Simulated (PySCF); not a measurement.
Mean harmonic wavenumber (cm⁻¹) of eight silicon and germanium compounds: PBE-D3(BJ) beside B3LYP-D3(BJ), computed with PySCF for isolated molecules in the bases named; differences from unrounded values. The eight are the first of their class met in an unordered collection, after screening for sound electronic states; none was chosen by its value. Each level has its own optimised geometry.

```tsv
molecule	basis	B3LYP-D3(BJ)	PBE-D3(BJ)	difference
C2H8ClNSi, SMILES N[C@H]([SiH2]Cl)C	def2-SVP	1348	1310	-38
CH₇ClGeSi, SMILES [GeH3][CH2][SiH2]Cl	def2-SVP	1123	1092	-31
BF2H3O2Si, SMILES OB(O)[SiH](F)F	def2-SVP	1037	1006	-30
Si(Cl)2(Br)(NH2) (BrCl2H2NSi), SMILES N[Si](Cl)(Cl)Br	def2-SVP	901	883	-18
C2H6OSi2, SMILES O[Si@@H]1C=C[SiH2]1	def2-SVP	1173	1138	-35
C2H3Cl2FSi, SMILES F/C(=C/Cl)[SiH2]Cl	def2-SVP	932	902	-30
C₂H₄F₂Si, SMILES F/C=C(/F)[SiH3]	def2-SVP	1083	1048	-35
C3H6OSi, SMILES [SiH3][C@@H]1C=CO1	def2-SVP	1260	1223	-38
```

PBE-D3(BJ) lies below B3LYP-D3(BJ) in 8 and above it in 0 of the eight; the mean signed difference is -32 and the largest -38 cm⁻¹.
